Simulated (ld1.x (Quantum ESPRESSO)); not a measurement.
**Plane-wave convergence, TM potential for Pa**

ld1.x (Quantum ESPRESSO) 7.5 input, shortened:

```
&input
   title='Pa', zed=91., rel=1, dft='BLYP', iswitch=3,
   config='[Rn] 5f2 6d1 7s2 7p0'
 /
 &inputp
   pseudotype=2, tm=.true., lloc=0,
   nlcc=.true., new_core_ps=.true., rcore=0.90
 /
4
6P  2  1   6.00   0.00  2.25  2.25  0.0
6D  3  2   1.00   0.00  2.80  2.80  0.0
5F  4  3   2.00   0.00  2.00  2.00  0.0
7S  1  0   2.00   0.00  3.70  3.70  0.0
 &test
   configts(1)='5f2 6p6 6d1 7s2 7p0'
 /
```

The pseudo-atom Hamiltonian at the reference potential is diagonalised in spherical Bessel functions j_l(qr) that vanish at 20 bohr, with q² up to the cutoff. All-electron valence levels (Ry): 6p -1.6298, 7p -0.0773, 6d -0.1614, 5f -0.1556, 7s -0.2953.

Q: How do the lowest levels (Ry) of each channel move with the cutoff, and are there ghosts?

A:

```csv
cutoff (Ry),p #1,p #2,p #3,d #1,f #1,f #2,s #1,s #2,Σ f·Δε (mRy)
8,-1.5784,-0.0604,0.0527,-0.1592,0.0870,0.1990,-0.2950,-0.0034,796.2
15,-1.6132,-0.0615,0.0522,-0.1612,0.0870,0.1988,-0.2953,-0.0034,584.8
30,-1.6284,-0.0617,0.0521,-0.1614,0.0868,0.1965,-0.2953,-0.0034,493.2
45,-1.6297,-0.0617,0.0521,-0.1614,-0.0292,0.0880,-0.2953,-0.0034,253.2
70,-1.6298,-0.0617,0.0521,-0.1614,-0.1532,0.0876,-0.2953,-0.0034,4.8
100,-1.6298,-0.0617,0.0521,-0.1614,-0.1555,0.0876,-0.2953,-0.0034,0.2
400,-1.6298,-0.0617,0.0521,-0.1614,-0.1556,0.0876,-0.2953,-0.0034,0.0
```

Result: no extra level below or beside the all-electron valence levels (p, d, f, s tested); 10 mRy is reached at 70 Ry and 1 mRy at 80 Ry.

Its largest configuration-test error is -509 meV.

Run time: the calculation behind this took 2.8 s (wall time) on one thread (processor not recorded).
